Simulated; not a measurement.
# Molecular dynamics of H$_{3}$C$_{2}$N

input.yaml

```yaml
accuracy: low
crystal:
  lattice:
    - [8.051748, 0.0, 0.0]
    - [0.0, 8.051748, 0.0]
    - [0.0, 0.0, 8.051748]
  atoms:
    - { symbol: C, position: [0.42303137, 0.76489804, 0.51622074] }
    - { symbol: C, position: [0.36479066, 0.72133663, 0.68086718] }
    - { symbol: "N", position: [0.31780289, 0.68485383, 0.81241248] }
    - { symbol: H, position: [0.42360601, 0.90069263, 0.50247821] }
    - { symbol: H, position: [0.54982503, 0.71856776, 0.49653501] }
    - { symbol: H, position: [0.33957398, 0.71065026, 0.42288321] }
    - { symbol: C, position: [0.31195756, 0.23485293, 0.81271708] }
    - { symbol: C, position: [0.19768175, 0.20953456, 0.67603019] }
    - { symbol: "N", position: [0.10820895, 0.18921328, 0.56424155] }
    - { symbol: H, position: [0.31666137, 0.367404, 0.84520319] }
    - { symbol: H, position: [0.26930557, 0.16388357, 0.92075503] }
    - { symbol: H, position: [0.43599073, 0.19246749, 0.77455539] }
    - { symbol: C, position: [0.00095502, 0.79249702, 0.07129336] }
    - { symbol: C, position: [0.01036357, 0.74224875, 0.24405623] }
    - { symbol: "N", position: [0.01786111, 0.7022653, 0.38263613] }
    - { symbol: H, position: [-0.00068633, 0.9285642, 0.06075849] }
    - { symbol: H, position: [0.10820262, 0.74442792, 0.0014474] }
    - { symbol: H, position: [-0.11371474, 0.74318933, 0.01624311] }
    - { symbol: C, position: [0.79751636, 0.13177128, 0.30343765] }
    - { symbol: C, position: [0.70284943, 0.13164263, 0.45572931] }
    - { symbol: "N", position: [0.62594759, 0.13123105, 0.57777988] }
    - { symbol: H, position: [0.79864348, 0.25626995, 0.2481341] }
    - { symbol: H, position: [0.92557572, 0.0953691, 0.33210483] }
    - { symbol: H, position: [0.74212864, 0.04495714, 0.21403908] }
    - { symbol: C, position: [0.78450736, 0.48707943, 0.7694857] }
    - { symbol: C, position: [0.87752164, 0.38525411, 0.88498605] }
    - { symbol: "N", position: [0.95212465, 0.30334789, 0.97735271] }
    - { symbol: H, position: [0.86861513, 0.57043253, 0.7017232] }
    - { symbol: H, position: [0.72106997, 0.40628946, 0.67979423] }
    - { symbol: H, position: [0.69111458, 0.55906423, 0.83807509] }
    - { symbol: C, position: [0.29828656, 0.34226999, 0.24197133] }
    - { symbol: C, position: [0.44507582, 0.43579812, 0.19580778] }
    - { symbol: "N", position: [0.56314581, 0.51104107, 0.16042709] }
    - { symbol: H, position: [0.20195035, 0.35069456, 0.14575027] }
    - { symbol: H, position: [0.33035911, 0.21112561, 0.26077435] }
    - { symbol: H, position: [0.24562039, 0.38835463, 0.35881937] }
basis:
  ecutwfc: 420.0
kpoints:
  mp_grid: { grid: [1, 1, 1] }
hamiltonian:
  xc: pbe
scf:
  occupations: { method: fermi_dirac, width: 0.02 }
  lower_state_search: "off"
md:
  timestep: 0.75
  n_steps: 200
  ensemble: nvt_langevin
  temperature: 350.0
  initial_velocities: maxwell_boltzmann
  seed: 282043
  friction: 0.02
```

Run as:

```bash
$ dft run input.yaml --threads 1 --pin off --max-ram 3072MiB --backend cpu --events-out ev --progress --plain --runs-dir out
```

It starts from a partly relaxed structure (largest force component 0.23 eV/Å).

Output, in part (step lines):

```
md step     0: t =     0.00 fs  T =   340.3 K  F+E_penalty+E_count = -5600.73766520 eV  E_kin = 1.583435 eV  (11 SCF iters)
md step     1: t =     0.75 fs  T =   351.6 K  F+E_penalty+E_count = -5600.67862733 eV  E_kin = 1.636237 eV  (8 SCF iters)
md step     2: t =     1.50 fs  T =   312.9 K  F+E_penalty+E_count = -5600.54137207 eV  E_kin = 1.455915 eV  (8 SCF iters)
md step     3: t =     2.25 fs  T =   287.7 K  F+E_penalty+E_count = -5600.39997970 eV  E_kin = 1.339001 eV  (9 SCF iters)
md step     4: t =     3.00 fs  T =   266.5 K  F+E_penalty+E_count = -5600.30697916 eV  E_kin = 1.239991 eV  (9 SCF iters)
md step     5: t =     3.75 fs  T =   275.8 K  F+E_penalty+E_count = -5600.26616405 eV  E_kin = 1.283522 eV  (6 SCF iters)
md step     6: t =     4.50 fs  T =   294.3 K  F+E_penalty+E_count = -5600.25445949 eV  E_kin = 1.369480 eV  (7 SCF iters)
md step     7: t =     5.25 fs  T =   292.9 K  F+E_penalty+E_count = -5600.23840145 eV  E_kin = 1.363007 eV  (7 SCF iters)
[... lines left out ...]
```

The steps, from the saved trajectory:

```json
{"time (fs)": "0.0", "T (K)": "340", "potential energy less start (eV)": "0.000"}
{"time (fs)": "4.5", "T (K)": "294", "potential energy less start (eV)": "0.483"}
{"time (fs)": "9.0", "T (K)": "265", "potential energy less start (eV)": "0.735"}
{"time (fs)": "13.5", "T (K)": "294", "potential energy less start (eV)": "0.679"}
{"time (fs)": "18.0", "T (K)": "232", "potential energy less start (eV)": "0.847"}
{"time (fs)": "22.5", "T (K)": "275", "potential energy less start (eV)": "0.745"}
{"time (fs)": "27.0", "T (K)": "241", "potential energy less start (eV)": "1.100"}
{"time (fs)": "31.5", "T (K)": "296", "potential energy less start (eV)": "0.953"}
{"time (fs)": "36.0", "T (K)": "304", "potential energy less start (eV)": "0.794"}
{"time (fs)": "40.5", "T (K)": "260", "potential energy less start (eV)": "1.092"}
{"time (fs)": "45.0", "T (K)": "290", "potential energy less start (eV)": "1.080"}
{"time (fs)": "49.5", "T (K)": "313", "potential energy less start (eV)": "1.012"}
{"time (fs)": "54.0", "T (K)": "315", "potential energy less start (eV)": "1.058"}
{"time (fs)": "58.5", "T (K)": "306", "potential energy less start (eV)": "1.066"}
{"time (fs)": "63.0", "T (K)": "268", "potential energy less start (eV)": "1.267"}
{"time (fs)": "67.5", "T (K)": "293", "potential energy less start (eV)": "1.129"}
{"time (fs)": "72.0", "T (K)": "279", "potential energy less start (eV)": "1.122"}
{"time (fs)": "76.5", "T (K)": "285", "potential energy less start (eV)": "1.238"}
{"time (fs)": "81.0", "T (K)": "372", "potential energy less start (eV)": "0.986"}
{"time (fs)": "85.5", "T (K)": "267", "potential energy less start (eV)": "1.308"}
{"time (fs)": "90.0", "T (K)": "317", "potential energy less start (eV)": "1.131"}
{"time (fs)": "94.5", "T (K)": "365", "potential energy less start (eV)": "1.038"}
{"time (fs)": "99.0", "T (K)": "278", "potential energy less start (eV)": "1.308"}
{"time (fs)": "103.5", "T (K)": "364", "potential energy less start (eV)": "1.097"}
{"time (fs)": "108.0", "T (K)": "339", "potential energy less start (eV)": "1.303"}
{"time (fs)": "112.5", "T (K)": "275", "potential energy less start (eV)": "1.579"}
{"time (fs)": "117.0", "T (K)": "293", "potential energy less start (eV)": "1.461"}
{"time (fs)": "121.5", "T (K)": "288", "potential energy less start (eV)": "1.697"}
{"time (fs)": "126.0", "T (K)": "393", "potential energy less start (eV)": "1.408"}
{"time (fs)": "130.5", "T (K)": "328", "potential energy less start (eV)": "1.692"}
{"time (fs)": "135.0", "T (K)": "313", "potential energy less start (eV)": "1.679"}
{"time (fs)": "139.5", "T (K)": "420", "potential energy less start (eV)": "1.299"}
{"time (fs)": "144.0", "T (K)": "325", "potential energy less start (eV)": "1.638"}
{"time (fs)": "148.5", "T (K)": "316", "potential energy less start (eV)": "1.569"}
```

All steps were run. A run of 0.15 ps of so small a system gives no equilibrium averages. Limits of this set-up: coarse k mesh, low accuracy level.

Mean squared displacements from the first frame to the last, about the centre of mass: C 0.14 Å², N 0.31 Å², H 0.58 Å².

Last frame:

```xyz
36
Lattice="8.0517 0.0000 0.0000 0.0000 8.0517 0.0000 0.0000 0.0000 8.0517" Properties=species:S:1:pos:R:3
C 3.270 6.383 4.340
C 2.619 5.985 5.508
N 2.333 5.654 6.583
H 3.914 7.228 4.502
H 3.925 5.538 4.052
H 2.602 6.517 3.526
C 2.135 1.975 6.272
C 1.166 1.260 5.439
N 0.494 0.797 4.606
H 1.535 2.759 6.742
H 2.613 1.369 6.976
H 2.843 2.360 5.565
C 0.249 6.489 0.702
C -0.081 5.827 1.921
N -0.468 5.352 2.879
H -0.099 7.505 0.526
H 1.339 6.565 0.557
H -0.121 5.890 -0.075
C 6.330 0.555 2.452
C 5.531 0.984 3.587
N 4.871 1.469 4.412
H 6.053 1.055 1.559
H 7.419 0.901 2.702
H 6.459 -0.502 2.341
C 6.574 4.117 6.358
C 7.150 3.114 7.226
N 7.689 2.247 7.852
H 7.287 4.768 5.853
H 5.940 3.381 5.751
H 5.914 4.798 6.901
C 2.120 2.585 2.309
C 3.308 3.415 2.097
N 4.171 4.226 2.091
H 1.456 2.562 1.430
H 2.402 1.586 2.545
H 1.581 2.930 3.202
```

Time of the run: 7.9 min on 1 thread of Arm Neoverse V2 (shared host), peak memory 0.48 GiB.
